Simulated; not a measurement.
Reactions of CH4ClFSeSi (`C[Si](F)(Cl)[SeH]`).

Calculated with an electronic-structure code (gas phase, PBE0-D4/def2-TZVP geometries, no zero-point term in ΔE). CCSD(T)/CBS is the MP2 limit (def2-TZVPP, def2-QZVPP) plus CCSD(T) − MP2 in def2-TZVPP, frozen cores. This one scheme is used for every species. Functionals use def2-TZVPP. def2 core potentials past Kr. For Se, Sn outer-core shells are correlated without core-valence functions, which leaves a few kJ/mol of doubt a bond. Scalar relativity is left out up to krypton. Each species was taken in one conformer, which may not be the lowest. Close contacts that the SMILES don't draw, and that count in the energies: Se···Al 2.70 Å in `[AlH2][CH2][SiH2][SeH]`.

```tsv
reaction	B2PLYP (kJ/mol)
`C[Si](F)(Cl)[SeH]` + PH₃ → `P[SeH]` + `C[SiH](F)Cl`	45
`C[Si](F)(Cl)[SeH]` + `NC[SiH3]` → `NC([SiH3])[SeH]` + `C[SiH](F)Cl`	106
`C[Si](F)(Cl)[SeH]` + H–F → `C[Si](F)(F)Cl` + H₂Se	-100
`C[Si](F)(Cl)[SeH]` + `[Cl][SnH3]` → `[Cl][SnH2][SeH]` + `C[SiH](F)Cl`	-21
`C[Si](F)(Cl)[SeH]` + `B1[SiH2]S1` → `[SeH][SiH]1BS1` + `C[SiH](F)Cl`	-5
`C[Si](F)(Cl)[SeH]` + `C=C[Si](O)(Cl)OC` → `CO[Si](C)(F)[SeH]` + `C=C[Si](O)(Cl)Cl`	6
`C[Si](F)(Cl)[SeH]` + `[AlH2][CH2][SiH3]` → `[AlH2][CH2][SiH2][SeH]` + `C[SiH](F)Cl`	-32
`C[Si](F)(Cl)[SeH]` + `OPO` → `OP(O)[SeH]` + `C[SiH](F)Cl`	32
```

Problem. Give the CCSD(T)/CBS values in the same order. (An estimate is asked.)

Solution. The calculation gave: 50, 107, -87, -21, -2, 6, -38, 38 kJ/mol.

Largest T1 diagnostic: 0.017, for `B1[SiH2]S1`.

Wall times of runs on species here (2 to 14 atoms): PBE0-D4/def2-TZVPP single point (20 runs), 0.15 to 12 s each on 2 to 4 threads, plus one NVIDIA H100 GPU for 3 of the runs; PBE0-D4/def2-TZVP vibrational analysis (17 runs), 1.2 s to 5.4 min each on 2 to 4 threads, plus one NVIDIA H100 GPU for one of the runs. They ran on various AMD EPYC, Arm Neoverse and Intel Xeon processors (where recorded). Some hosts and some GPUs were shared, so the times are rough. The program was a development build.
